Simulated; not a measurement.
All-electron atom: Po XXXVIII in [Kr] 4d10 4f1 (the NIST ground configuration). Calculated with a radial shooting solver on a logarithmic mesh with Libxc functionals: Dirac Kohn-Sham, LB94 model potential, spin-unpolarised, spherical densities, finite nucleus; open shells fill j = l - 1/2 first; Fermi nuclear charge, rms radius 5.5628 fm.

Normalised radial functions P(r) = r R(r) (large component), r in bohr:

```
   r/bohr * 3d5/2, o 4f7/2 (the largest magnitude, 2.61, reaches the edge; | marks zero, & curves that meet)
 0.001663 &
 0.002148 &
 0.002775 &
 0.003585 &
  0.00463 &
 0.005981 &
 0.007726 &
 0.009981 o*
  0.01289 o*
  0.01665 o *
  0.02151 o   *
  0.02779 o      *
  0.03618 |o          *
  0.04674 |o                  *
  0.06038 | o                           *
  0.07799 |    o                                   *
   0.1007 |        o                                         *
   0.1301 |               o                                      *
   0.1681 |                        o                        *
   0.2172 |                                o  *
   0.2805 |                   *                 o
   0.3624 |       *                           o
   0.4681 | *                       o
   0.6046 *             o
    0.781 *    o
    1.009 *o
    1.303 &
    1.684 &
```

3d5/2: eigenvalue -4168.5 eV, 0 radial nodes, <r> = 0.156 bohr, 90 % of the charge inside 0.240 bohr. 4f7/2 (empty): eigenvalue -1538.5 eV, 0 radial nodes, <r> = 0.348 bohr, 90 % of the charge inside 0.522 bohr.

Run time: the calculation behind this took 0.09 s (wall time) on one thread (processor not recorded).
